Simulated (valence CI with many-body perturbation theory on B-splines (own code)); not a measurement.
## Forbidden lines of Th⁴¹⁺

Computed by relativistic CI+MBPT: three valence electrons over a frozen Dirac-Fock core [Kr] 4d10, radial functions for each j: 7 s, 7 p, 7 d, 7 f, 4 g, 2 h, with the one-electron correlation potential Σ1 (screened to all orders), the two-electron term Σ2, the three-electron term Σ3, Breit, model QED; selected single and double excitations, second order for the rest, scaled by the run's own slope (own B-spline code, finite nucleus).

No measured spectrum was set against this ion. As an estimate, large intervals hold to a few tenths of a per cent, small ones and those within an open d or f shell to about a per cent. Excitations out of the core, of the other parity, are not computed and may begin above about 234 eV (a cautious bound); beyond it only levels of the ground parity were kept, without lifetimes.

Lines 51 to 100 of 120 in falling wavelength, among levels below 233.75 eV, chosen from the decays that carry over 1 % of a level's rate. Wavelengths and rates use the calculated energies. Weak lines are less certain than strong ones. Lines between different terms over intervals too small for the method are left out, as are lines whose strength nearly cancels.

Levels are named by their leading jj configuration (3d3/2^4 stands for four electrons in 3d with j = 3/2), which in mixed levels can hold well under half, so a name can repeat and another be missing. Letters in brackets count levels of one name in rising energy.

| λ vac (nm) | Upper | Lower | Type | A (s⁻¹) | Branch % |
| --- | --- | --- | --- | --- | --- |
| 105.4 | (4f5/2 4f7/2^2) J=1/2 | (4f5/2^2 4f7/2) J=1/2 | M1 | 1.86e+03 | 10.7 |
| 104.7 | (4f5/2 4f7/2^2) J=7/2 [a] | (4f5/2^2 4f7/2) J=7/2 [a] | M1 | 6.62e+03 | 24.1 |
| 104.1 | (4f5/2^2 4f7/2) J=11/2 [b] | (4f5/2^2 4f7/2) J=11/2 [a] | M1 | 5.66e+02 | 23.8 |
| 103.9 | (4f5/2^2 4f7/2) J=3/2 [b] | (4f5/2^3) J=5/2 | M1 | 4.52e+03 | 75.1 |
| 103.2 | (4f5/2^2 4f7/2) J=5/2 [b] | (4f5/2^3) J=5/2 | M1 | 7.45e+03 | 51.0 |
| 101.4 | (4f5/2 4f7/2^2) J=7/2 [a] | (4f5/2^2 4f7/2) J=5/2 [a] | M1 | 1.94e+04 | 70.5 |
| 100.6 | (4f5/2 4f7/2^2) J=5/2 [a] | (4f5/2^2 4f7/2) J=7/2 [b] | M1 | 2.33e+03 | 11.7 |
| 100.5 | (4f7/2^3) J=9/2 [a] | (4f5/2 4f7/2^2) J=9/2 [a] | M1 | 4.96e+03 | 18.6 |
| 99.38 | (4f5/2 4f7/2^2) J=13/2 [b] | (4f5/2^2 4f7/2) J=11/2 [b] | M1 | 4.04e+03 | 35.6 |
| 98.08 | (4f5/2 4f7/2^2) J=7/2 [b] | (4f5/2 4f7/2^2) J=7/2 [a] | M1 | 7.65e+02 | 4.4 |
| 97.19 | (4f5/2 4f7/2^2) J=15/2 | (4f5/2^2 4f7/2) J=13/2 | M1 | 1.02e+04 | 59.1 |
| 94.74 | (4f5/2 4f7/2^2) J=9/2 [b] | (4f5/2^2 4f7/2) J=7/2 [b] | M1 | 1.69e+04 | 69.0 |
| 94.74 | (4f5/2^2 4f7/2) J=7/2 [c] | (4f5/2^2 4f7/2) J=7/2 [b] | M1 | 1.30e+03 | 13.6 |
| 93.27 | (4f5/2 4f7/2^2) J=11/2 [a] | (4f5/2^2 4f7/2) J=13/2 | M1 | 1.86e+03 | 10.2 |
| 92.77 | (4f5/2 4f7/2^2) J=3/2 [a] | (4f5/2^2 4f7/2) J=3/2 [a] | M1 | 2.32e+04 | 80.4 |
| 92.60 | (4f5/2^2 4f7/2) J=9/2 [b] | (4f5/2^2 4f7/2) J=11/2 [a] | M1 | 2.38e+02 | 7.8 |
| 92.46 | (4f5/2 4f7/2^2) J=3/2 [b] | (4f5/2^2 4f7/2) J=5/2 [b] | M1 | 4.20e+03 | 11.5 |
| 91.86 | (4f5/2 4f7/2^2) J=3/2 [b] | (4f5/2^2 4f7/2) J=3/2 [b] | M1 | 9.00e+03 | 24.6 |
| 91.21 | (4f5/2 4f7/2^2) J=3/2 [a] | (4f5/2^2 4f7/2) J=5/2 [a] | M1 | 3.66e+03 | 12.7 |
| 90.90 | (4f5/2 4f7/2^2) J=3/2 [b] | (4f5/2^2 4f7/2) J=1/2 | M1 | 1.60e+04 | 43.6 |
| 89.54 | (4f5/2 4f7/2^2) J=9/2 [a] | (4f5/2^2 4f7/2) J=9/2 [a] | M1 | 1.99e+04 | 61.7 |
| 86.56 | (4f5/2 4f7/2^2) J=7/2 [c] | (4f5/2 4f7/2^2) J=7/2 [a] | M1 | 3.92e+02 | 2.0 |
| 85.45 | (4f5/2 4f7/2^2) J=13/2 [a] | (4f5/2^2 4f7/2) J=11/2 [a] | M1 | 3.35e+04 | 91.5 |
| 84.96 | (4f5/2 4f7/2^2) J=7/2 [a] | (4f5/2^2 4f7/2) J=9/2 [a] | M1 | 4.14e+02 | 1.5 |
| 83.77 | (4f5/2^2 4f7/2) J=9/2 [a] | (4f5/2^3) J=9/2 | M1 | 1.52e+04 | 98.5 |
| 83.12 | (4f5/2 4f7/2^2) J=5/2 [b] | (4f5/2^2 4f7/2) J=5/2 [b] | M1 | 1.79e+04 | 36.6 |
| 82.64 | (4f5/2 4f7/2^2) J=5/2 [b] | (4f5/2^2 4f7/2) J=3/2 [b] | M1 | 8.77e+03 | 17.9 |
| 82.62 | (4f5/2 4f7/2^2) J=11/2 [a] | (4f5/2^2 4f7/2) J=9/2 [a] | M1 | 1.14e+04 | 62.5 |
| 82.08 | (4f5/2 4f7/2^2) J=5/2 [a] | (4f5/2^2 4f7/2) J=7/2 [a] | M1 | 6.68e+03 | 33.5 |
| 81.22 | (4f5/2 4f7/2^2) J=5/2 [a] | (4f5/2^2 4f7/2) J=3/2 [a] | M1 | 6.22e+03 | 31.2 |
| 80.16 | (4f7/2^3) J=15/2 | (4f5/2 4f7/2^2) J=13/2 [a] | M1 | 2.79e+04 | 70.4 |
| 80.16 | (4f5/2 4f7/2^2) J=13/2 [b] | (4f5/2^2 4f7/2) J=15/2 | M1 | 1.96e+03 | 17.3 |
| 80.02 | (4f5/2 4f7/2^2) J=5/2 [a] | (4f5/2^2 4f7/2) J=5/2 [a] | M1 | 2.46e+03 | 12.3 |
| 78.17 | (4f5/2 4f7/2^2) J=9/2 [b] | (4f5/2^2 4f7/2) J=7/2 [a] | M1 | 9.18e+02 | 3.7 |
| 78.17 | (4f5/2^2 4f7/2) J=7/2 [c] | (4f5/2^2 4f7/2) J=7/2 [a] | M1 | 3.23e+02 | 3.4 |
| 77.86 | (4f5/2^2 4f7/2) J=1/2 | (4f5/2^3) J=3/2 | M1 | 1.14e+04 | 95.9 |
| 77.16 | (4f5/2^2 4f7/2) J=3/2 [b] | (4f5/2^3) J=3/2 | M1 | 4.14e+02 | 6.9 |
| 76.75 | (4f5/2^2 4f7/2) J=5/2 [b] | (4f5/2^3) J=3/2 | M1 | 6.76e+03 | 46.3 |
| 76.10 | (4f5/2 4f7/2^2) J=17/2 | (4f5/2^2 4f7/2) J=15/2 | M1 | 9.22e+03 | 89.6 |
| 74.61 | (4f7/2^3) J=9/2 [a] | (4f5/2^2 4f7/2) J=9/2 [b] | M1 | 4.51e+03 | 16.9 |
| 72.53 | (4f5/2 4f7/2^2) J=1/2 | (4f5/2^2 4f7/2) J=3/2 [a] | M1 | 1.84e+03 | 10.6 |
| 70.68 | (4f5/2 4f7/2^2) J=5/2 [b] | (4f5/2^2 4f7/2) J=7/2 [b] | M1 | 9.23e+03 | 18.9 |
| 70.63 | (4f5/2^2 4f7/2) J=7/2 [a] | (4f5/2^3) J=9/2 | M1 | 3.36e+03 | 94.7 |
| 70.17 | (4f5/2 4f7/2^2) J=9/2 [a] | (4f5/2^2 4f7/2) J=11/2 [a] | M1 | 4.14e+03 | 12.8 |
| 69.77 | (4f5/2 4f7/2^2) J=11/2 [b] | (4f5/2^2 4f7/2) J=13/2 | M1 | 1.53e+03 | 9.7 |
| 68.52 | (4f7/2^3) J=9/2 [a] | (4f5/2^2 4f7/2) J=11/2 [b] | M1 | 5.05e+03 | 18.9 |
| 65.85 | (4f5/2 4f7/2^2) J=11/2 [a] | (4f5/2^2 4f7/2) J=11/2 [a] | M1 | 4.25e+03 | 23.3 |
| 65.76 | (4f5/2 4f7/2^2) J=13/2 [b] | (4f5/2^2 4f7/2) J=13/2 | M1 | 4.15e+03 | 36.7 |
| 64.98 | (4f5/2 4f7/2^2) J=7/2 [b] | (4f5/2^2 4f7/2) J=5/2 [b] | M1 | 1.04e+04 | 60.2 |
| 64.58 | (4f5/2 4f7/2^2) J=3/2 [b] | (4f5/2^2 4f7/2) J=5/2 [a] | M1 | 6.49e+03 | 17.7 |

The calculation behind this needed 54 s of wall time on one thread of Intel Xeon at 2.3 GHz. The host was shared, so the time is rough.
